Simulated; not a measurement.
Species: Ac XXXI. Configuration: [Kr] 4d10 4f13.

All-electron calculation, scalar-relativistic Kohn-Sham, BLYP, spin-unpolarised, spherical densities, point nucleus. Program: a radial shooting solver on a logarithmic mesh with Libxc functionals.

Energy parts (Ry):
| part | energy |
|---|---|
| total | -50577.6197 |
| kinetic | 58879.8844 |
| electron-nucleus | -123591.2483 |
| Hartree | 14958.8636 |
| exchange-correlation | -825.1194 |

Orbitals (lengths in bohr, moments of r in powers of bohr; <r^-3> diverges for s and p1/2; r(90%) holds 90 % of the orbital's charge):
1s: occ. 2; eigenvalue (Ry) -7940.426; <r^4> 2.324e-07; r(90%) 0.0264; <r^2> 0.0002866
2s: occ. 2; eigenvalue (Ry) -1518.737; <r^4> 0.00003231; r(90%) 0.0938; <r^2> 0.004300
2p: occ. 6; eigenvalue (Ry) -1285.279; <r^4> 0.00002857; r(90%) 0.0909; <r^2> 0.003787; <r^-3> 41390
3s: occ. 2; eigenvalue (Ry) -425.8772; <r^4> 0.001138; r(90%) 0.227; <r^2> 0.02749
3p: occ. 6; eigenvalue (Ry) -360.4648; <r^4> 0.001326; r(90%) 0.237; <r^2> 0.02912; <r^-3> 9949
3d: occ. 10; eigenvalue (Ry) -301.2002; <r^4> 0.001016; r(90%) 0.222; <r^2> 0.02416; <r^-3> 1139
4s: occ. 2; eigenvalue (Ry) -150.9803; <r^4> 0.02234; r(90%) 0.476; <r^2> 0.1254
4p: occ. 6; eigenvalue (Ry) -129.2414; <r^4> 0.02978; r(90%) 0.513; <r^2> 0.1437; <r^-3> 2659
4d: occ. 10; eigenvalue (Ry) -106.5700; <r^4> 0.03572; r(90%) 0.539; <r^2> 0.1538; <r^-3> 280.6
4f: occ. 13; eigenvalue (Ry) -82.40982; <r^4> 0.03651; r(90%) 0.546; <r^2> 0.1470; <r^-3> 63.95
5s: occ. 0; eigenvalue (Ry) -73.22487; <r^4> 0.2819; r(90%) 0.892; <r^2> 0.4564
5p: occ. 0; eigenvalue (Ry) -65.16335; <r^4> 0.3840; r(90%) 0.965; <r^2> 0.5315; <r^-3> 861.4
5d: occ. 0; eigenvalue (Ry) -56.18195; <r^4> 0.5228; r(90%) 1.05; <r^2> 0.6159; <r^-3> 90.05

The highest occupied level is 4f at -1121.2 eV. Summed over all electrons, <r^2> = 5.066 bohr^2, which gives a Langevin (diamagnetic) susceptibility term of -4.01 x 10^-6 cm^3/mol.

Run time: the calculation behind this took 0.17 s on one thread (processor not recorded).
